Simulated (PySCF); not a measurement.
Someone meant to run DF-MP2/def2-SVP run with PySCF on C₂H₅Si (SMILES [CH2][Si]C), doublet, at a GFN2-xTB geometry.

Here is a job for PySCF.
```python
from pyscf import gto, scf, mp

mol = gto.Mole()
mol.atom = '''
    C     1.619734    0.056699   -0.235519
    Si    0.027293   -0.309356    0.476269
    C    -1.502678    0.330857   -0.475355
    H     2.496467   -0.470912    0.112870
    H     1.839544    1.088766   -0.486028
    H    -1.257801    1.262184   -0.981913
    H    -1.812724   -0.389583   -1.228549
    H    -2.349924    0.515186    0.181094
'''
mol.basis = 'def2-svp'
mol.charge = 0
mol.spin = 1
mol.verbose = 3
mol.build()

mf = scf.UHF(mol)
mf = mf.density_fit(auxbasis='def2-universal-jkfit')
mf.kernel()

pt = mp.MP2(mf, frozen=[1, 2, 3, 4, 5, 6, 7])
pt.kernel()
print('E(MP2) = %.10f' % pt.e_tot)
```

Output, abridged:

```
converged SCF energy = -367.325826774297  <S^2> = 0.78664296  2S+1 = 2.0363133
E(DFUMP2) = -367.638572965209  E_corr = -0.312746190912411
E(SCS-DFUMP2) = -367.637577440812  E_corr = -0.31175066651576
E(MP2) = -367.6385729652
```

Q: Diagnose this run.

A: The frozen orbitals were listed from 1, but PySCF counts from 0. The run ends without an error, but with the wrong result: -367.63857 Eh against -367.69073 Eh for the correct input (32.73 kcal/mol). Signs: MP2 correlation energy -0.3127 Eh in place of -0.3649 Eh. Mend: frozen=7.
```diff
-pt = mp.MP2(mf, frozen=[1, 2, 3, 4, 5, 6, 7])
+pt = mp.MP2(mf, frozen=7)
 pt.kernel()
```
